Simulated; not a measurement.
Values are calculated unless marked as measured or tabulated.
A nucleus of charge 89.4 with 89 electrons, 89 electrons, occupied as [Rn] 6d1 7s2. Code: a radial shooting solver on a logarithmic mesh with Libxc functionals. Model: non-relativistic Kohn-Sham, PBEsol, spin-polarised, spherical densities, point nucleus; open shells are filled with parallel spins first (spin-orbit coupling, left out, can overturn this in heavy ions); relativity is left out, which matters for an element this heavy.

Normalised radial functions P(r) = r R(r), r in bohr:

r           6p up  6p down
0.003305   0.0067   0.0068
0.003879   0.0090   0.0091
0.004552   0.0121   0.0121
0.005342   0.0160   0.0161
0.006268   0.0211   0.0213
0.007356   0.0277   0.0279
0.008633   0.0359   0.0362
0.01021    0.0467   0.0471
0.01198    0.0592   0.0596
0.01406    0.0738   0.0743
0.0165     0.0903   0.0910
0.01937    0.1080   0.1088
0.02273    0.1255   0.1264
0.02667    0.1406   0.1417
0.03155    0.1506   0.1517
0.03702    0.1503   0.1514
0.04345    0.1360   0.1370
0.05099    0.1041   0.1048
0.05983    0.0528   0.0531
0.07021   -0.0155  -0.0157
0.0824    -0.0925  -0.0932
0.09747   -0.1662  -0.1674
0.1144    -0.2082  -0.2097
0.1342    -0.2021  -0.2035
0.1575    -0.1356  -0.1366
0.1848    -0.0146  -0.0147
0.2169     0.1319   0.1328
0.2546     0.2549   0.2568
0.3011     0.3006   0.3027
0.3534     0.2290   0.2306
0.4147     0.0520   0.0523
0.4866    -0.1770  -0.1784
0.5711    -0.3732  -0.3760
0.6702    -0.4520  -0.4552
0.7865    -0.3648  -0.3671
0.9303    -0.1075  -0.1074
1.092      0.2241   0.2267
1.281      0.5429   0.5475
1.503      0.7659   0.7707
1.764      0.8479   0.8508
2.07       0.7912   0.7907
2.43       0.6381   0.6346
2.874      0.4395   0.4350
3.373      0.2687   0.2651
3.958      0.1431   0.1414
4.645      0.0655   0.0651
5.451      0.0252   0.0252
6.397      0.0079   0.0080
7.507      0.0019   0.0020
8.88       0.0003   0.0004
10.42      0.0000   0.0000
12.23      0.0000   0.0000
14.35      0.0000   0.0000

6p up: eigenvalue -24.272 eV, 4 radial nodes at r = 0.0679, 0.188, 0.431, 0.982 bohr, <r> = 1.99 bohr, 90 % of the charge inside 2.85 bohr. 6p down: eigenvalue -23.866 eV, 4 radial nodes at r = 0.0679, 0.188, 0.431, 0.982 bohr, <r> = 1.98 bohr, 90 % of the charge inside 2.84 bohr.

Run time: the calculation behind this took 0.28 s of wall time on one thread (processor not recorded).
